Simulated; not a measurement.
Program: an electronic-structure code. Geometries: PBE0-D4/def2-TZVP. ΔE: electronic, gas phase. CBS: MP2 limit from def2 TZ/QZ plus the TZ coupled-cluster correction, frozen cores. This one scheme is used for every species. One conformer a species, not always the lowest.

Consider the redistribution: `NB(S)[SiH2][SiH3]` + `CO[SiH2]S` → `[SiH3][SiH2]O[SiH2]S` + `CB(N)S`.

| species | HF/def2-TZVPP energy (Eh) |
| --- | --- |
| `NB(S)[SiH2][SiH3]` | -1059.31937 |
| `CO[SiH2]S` | -802.82542 |
| `[SiH3][SiH2]O[SiH2]S` | -1344.05326 |
| `CB(N)S` | -518.17677 |

Work out ΔE.

ΔE = (-1344.05326) + (-518.17677) − (-1059.31937) − (-802.82542) = -0.08524 Eh = -223.8 kJ/mol. CCSD(T)/CBS gives -211.5 kJ/mol.

Largest T1 diagnostic among the species: 0.014.

From PBE to PBE0 (25 % exact exchange), in def2-TZVPP and without D4, ΔE moves by −10.1 kJ/mol. The D4 term adds −3.8 kJ/mol with B3LYP and −2.2 kJ/mol with PBE0; it sums over pairs of atoms, weighted by their polarisabilities, and B3LYP, whose exchange is more repulsive, gets the larger term.

B3LYP here is the variant with VWN-RPA as its local correlation; programs differ in this.

Wall-clock times of runs on species here: CCSD(T)/def2-TZVPP single point (4 runs), 2 s to 16 min each. They ran on 2 to 4 threads of various AMD EPYC and Arm Neoverse processors (where recorded), plus one NVIDIA H100 GPU for one of the runs. Some shared hosts and GPUs; development build.
